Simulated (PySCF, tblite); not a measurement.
Isomers of C6H13OPS. Method: GFN2-xTB as coded in tblite; computed harmonic values from a numerical Hessian at the method's own geometry, unscaled. Against measured fundamentals such values can be off by several per cent, at times by over 20. Modes of hydrogen on phosphorus can be 10 to 20 % off. One conformer each.

Electronic energies: PBE0/pcSseg-1 single points on the GFN2-xTB geometries (PySCF, gas phase).

| SMILES | electronic energy, lowest = 0 (kJ/mol) |
| --- | --- |
| CO[C@@H]1CCC[P@]1(C)=S | 44.2 |
| CSCP1CCOCC1 | 137.0 |
| CCP1(=O)CCSCC1 | 0.0 |
| CSC[P@@]1(=O)CC[C@@H]1C | 87.2 |
| COCP1CCSCC1 | 156.8 |
| CC(=O)[P@@H](=S)CC(C)C | 59.2 |

How do GFN2-xTB zero-point energies change the relative energies?

| SMILES | ZPE (kJ/mol) | of it from modes above 1550 cm⁻¹ | electronic (kJ/mol) | with ZPE, lowest = 0 (kJ/mol) | lowest mode (cm⁻¹) | rings |
| --- | --- | --- | --- | --- | --- | --- |
| CCP1(=O)CCSCC1 | 474.5 | 231.8 | 0.0 | 0.0 | 58 | 1 |
| CO[C@@H]1CCC[P@]1(C)=S | 473.9 | 231.0 | 44.2 | 43.6 | 44 | 1 |
| CC(=O)[P@@H](=S)CC(C)C | 464.7 | 238.7 | 59.2 | 49.4 | 33 | 0 |
| CSC[P@@]1(=O)CC[C@@H]1C | 470.5 | 233.6 | 87.2 | 83.1 | 41 | 1 |
| CSCP1CCOCC1 | 471.8 | 229.8 | 137.0 | 134.2 | 29 | 1 |
| COCP1CCSCC1 | 472.1 | 228.5 | 156.8 | 154.3 | 37 | 1 |

The zero-point energies span 9.8 kJ/mol, from `CC(=O)[P@@H](=S)CC(C)C` to `CCP1(=O)CCSCC1`. The order is unchanged.

And how do the electronic energies of GFN2-xTB itself compare?

`CCP1(=O)CCSCC1` 0.0; `CO[C@@H]1CCC[P@]1(C)=S` 79.2; `CC(=O)[P@@H](=S)CC(C)C` 115.6; `CSC[P@@]1(=O)CC[C@@H]1C` 75.1; `CSCP1CCOCC1` 198.2; `COCP1CCSCC1` 200.9 kJ/mol, lowest = 0. Against the energies above, taken from the same isomer `CCP1(=O)CCSCC1`, the largest difference is 61.2 kJ/mol.

What do entropy and thermal enthalpy add at 298.15 K and 1 bar (rigid rotor, harmonic oscillator, one conformer each)?

```
                 SMILES  point group  symmetry number  S (J/(mol K))  H − H(0) (kJ/mol)  ZPE + H − H(0) − TS (kJ/mol)
         CCP1(=O)CCSCC1           C1                1          425.5              31.11                         378.8
 CO[C@@H]1CCC[P@]1(C)=S           C1                1          435.6              32.20                         376.3
 CC(=O)[P@@H](=S)CC(C)C           C1                1          476.0              35.86                         358.7
CSC[P@@]1(=O)CC[C@@H]1C           C1                1          449.9              33.55                         369.9
            CSCP1CCOCC1           C1                1          440.4              31.64                         372.1
            COCP1CCSCC1           C1                1          434.1              31.38                         374.0
```

Wall time of the runs with 22 atoms in the input, where recorded: PBE0/pcSseg-1 NMR shielding in PySCF (6 runs), 49 s to 2.6 min each. They ran on one thread of Arm Neoverse N1 or Arm Neoverse V2 (where recorded). Each time covers all that its run computed. Some hosts were shared with other jobs, which can slow a run.
